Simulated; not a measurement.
`O[Si@@H](F)[C@@H]1CO1` + HI → `IC1CO1` + `O[SiH2]F`  (substitution at a C–Si bond)

Program: an electronic-structure code. Geometries: PBE0-D4/def2-TZVP. ΔE: electronic, gas phase. CCSD(T)/CBS adds triple-zeta CCSD(T) − MP2 to the extrapolated MP2 energy (def2 sets, frozen cores). DFT in def2-TZVPP. B3LYP here is the variant with VWN-RPA as its local correlation; programs differ in this. def2 core potentials past Kr. For I outer-core shells are correlated without core-valence functions, which leaves a few kJ/mol of doubt a bond. Each species was taken in one conformer, which may not be the lowest.

(1) Is it downhill or uphill in electronic energy at CCSD(T)/CBS, and by how much? (Best estimate.)

(2) What do these levels give: B3LYP-D4, ωB97M-V, PBE0, HF/def2-TZVPP, MP2/def2-TZVPP, HF/def2-QZVPP? (An estimate is asked.)

Largest T1 diagnostic among the species: 0.012.

## Answers

(1) Computed: Uphill: ΔE = +44.0 kJ/mol.

(2) The calculation gave: B3LYP-D4 44.4, ωB97M-V 51.4, PBE0 44.9, HF/def2-TZVPP 47.8, MP2/def2-TZVPP 41.6, HF/def2-QZVPP 46.8 kJ/mol.

The D4 term adds +3.5 kJ/mol with B3LYP and +2.2 kJ/mol with PBE0; it sums over pairs of atoms, weighted by their polarisabilities, and B3LYP, whose exchange is more repulsive, gets the larger term. From PBE to PBE0 (25 % exact exchange), in def2-TZVPP and without D4, ΔE moves by +6.0 kJ/mol.

Wall-clock times of runs on species here (2 to 11 atoms): PBE0-D4/def2-TZVPP single point (4 runs), 0.35 to 3.4 s each; CCSD(T)/def2-TZVPP single point (4 runs), 0.8 s to 4 min each. They ran on 2 to 4 threads of Arm Neoverse V1 or Arm Neoverse V2 (where recorded). Some hosts were shared, so the times are rough. The program was a development build.
